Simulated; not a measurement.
The program was given this input:
Input:
```yaml
crystal:
  periodic: [false, false, false]
  atoms:
    - {symbol: C, position_ang: [-1.05528800, -0.06733800, 0.00000000]}
    - {symbol: O, position_ang: [-0.83509800, -1.26168100, 0.00000000]}
    - {symbol: O, position_ang: [-0.12407900, 0.90336900, 0.00000000]}
    - {symbol: H, position_ang: [-2.05243900, 0.39112600, 0.00000000]}
    - {symbol: C, position_ang: [1.23282000, 0.41381500, 0.00000000]}
    - {symbol: H, position_ang: [1.41704200, -0.18964400, 0.88939700]}
    - {symbol: H, position_ang: [1.41704200, -0.18964400, -0.88939700]}
basis:
  gaussian:
    orbitals: 6-31G
total_charge: -1
magnetization: {spin_polarized: false}
correlation: {method: mp2}
```

**Question.** What does this run give for the number of basis functions, MP2 correlation energy, total energy?

**Answer.** 
The number of basis functions is 42. The MP2 correlation energy is -0.4285 Eh and the total energy is -227.4018 Eh.

A gas-phase anion may not be bound at this level; its values then depend on the basis.
